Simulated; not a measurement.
Species: W2+. Configuration: [Xe] 4f14 5d3 6s1 (not the ground configuration). All-electron calculation, non-relativistic Kohn-Sham, HCTH/407, spin-polarised, spherical densities, point nucleus; open shells are filled with parallel spins first (spin-orbit coupling, left out, can overturn this in heavy ions); relativity is left out, which matters for an element this heavy. Program: a radial shooting solver on a logarithmic mesh with Libxc functionals.

Normalised radial functions P(r) = r R(r), r in bohr:

r           4f up  5d down
0.0006768  0.0000   0.0000
0.0009173  0.0000   0.0000
0.001233   0.0000   0.0000
0.001671   0.0000   0.0000
0.002265   0.0000   0.0000
0.00307    0.0000   0.0001
0.004128   0.0000   0.0002
0.005594   0.0000   0.0004
0.007581   0.0000   0.0009
0.01019    0.0001   0.0022
0.01381    0.0003   0.0049
0.01872    0.0008   0.0109
0.02537    0.0024   0.0231
0.03411    0.0066   0.0456
0.04623    0.0184   0.0851
0.06266    0.0477   0.1434
0.08424    0.1119   0.2076
0.1142     0.2441   0.2450
0.1547     0.4727   0.1933
0.2097     0.7932   0.0126
0.2819     1.1172  -0.2302
0.3821     1.3177  -0.3705
0.5178     1.2696  -0.2341
0.6962     1.0081   0.1395
0.9436     0.6521   0.5609
1.279      0.3397   0.7949
1.733      0.1362   0.7566
2.33       0.0408   0.5763
3.158      0.0077   0.3059
4.28       0.0008   0.0480
5.754      0.0000   0.0049
7.798      0.0000   0.0005

4f up: eigenvalue -62.731 eV, 0 radial nodes, <r> = 0.586 bohr, 90 % of the charge inside 0.965 bohr. 5d down (empty): eigenvalue -22.344 eV, 2 radial nodes at r = 0.213, 0.631 bohr, <r> = 1.77 bohr, 90 % of the charge inside 2.72 bohr.

The run behind this took 0.31 s of wall time on one thread (processor not recorded).
